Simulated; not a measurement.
CH2OSi, SMILES `O=C[SiH]` (charge 0, multiplicity 3).

Cartesian coordinates (Å):
SMILES: O=C[SiH]
```xyz
5

O     -1.6993    -0.7312     0.2905
C     -0.6808    -0.1453     0.0639
Si     1.1475    -0.6241     0.2010
H     -0.6866     0.9137    -0.3122
H      1.9192     0.5869    -0.2433
```
Charge 0, spin multiplicity 3.

Frozen-core energies in 6-31g from the program at a geometry from PBE0-D3(BJ)/def2-TZVP; the HF reference has <S^2> = 2.13 and the T1 diagnostic is 0.044.

```csv
level,energy (Ha),difference from CCSDT(Q) (mHa)
HF,-402.62757,274.68
MP2,-402.86043,41.82
CCSD,-402.89123,11.02
CCSD(T),-402.89942,2.83
CCSDT,-402.90102,1.23
CCSDT(Q),-402.90225,0.00
```
